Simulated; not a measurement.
Harmonic frequencies (cm⁻¹) at PBE0-D4/def2-TZVP from the program: 80, 117, 283, 413, 528, 572, 625, 675, 1008, 1015, 1056, 1276, 1439, 1655, 2017, 3120, 3158, 3200.

Each molecule was computed in one conformer, which needn't be the lowest.

**Question.** Which molecule is it?
A. `[OH][Ga]([OH])[OH]`
B. `C=[CH][GaH][F]`
C. `C=[C](F)[GaH2]`
D. `C[Se][GaH][F]`

**Answer.** B.

Wall-clock times of runs on species here: PBE0-D4/def2-TZVP vibrational analysis (4 runs), 62 s to 2.2 min each. They ran on 2 to 4 threads of AMD EPYC 7R13 or Arm Neoverse V2 (where recorded). Some shared hosts; development build.
